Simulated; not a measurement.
Fractional charge and spin in the 6s shell of neptunium: the spin-up occupation runs from 0 to 1 and the spin-down occupation from 0 to 1; the fullest corner is Np3+, [Xe] 4f14 5d10 5f(up 2, down 2) 6p6 6s(up 1, down 1). Calculated with a radial shooting solver on a logarithmic mesh with Libxc functionals: scalar-relativistic Kohn-Sham, PBE, spin-polarised, spherical densities, finite nucleus; Fermi nuclear charge, rms radius of each element as measured or else 0.836 A^(1/3) + 0.57 fm. Energy (eV) minus the two flat planes that join the four corners (they meet along the diagonal where the two added fractions sum to one electron); zero is where a piecewise linear energy would lie.

| down \ up | 0 | 0.5 | 1 |
|---|---|---|---|
| 0 | 0.000 | -1.736 | 0.000 |
| 0.5 | -1.736 | 0.214 | -1.656 |
| 1 | 0.000 | -1.656 | 0.000 |

Corners above the fullest one (they belong to Np4+ and the next ion): (up 1, down 0) 79.358 eV, (up 0, down 1) 79.358 eV, (up 0, down 0) 173.15 eV. With half an added electron in each spin the energy lies 0.214 eV from the planes, and with half an added electron in spin up alone -1.736 eV. The planes are only a guide here: the flat-plane condition holds for ground states with one frontier orbital, while this shell lies below other occupied shells, so the corners above the fullest one are inner-hole states and not the ground states of those ions.

Run times: 6 timed runs behind this needed 0.41 to 0.43 s of wall time each (median 0.42 s), on one thread of Arm Neoverse N1. The hosts were shared with other jobs.
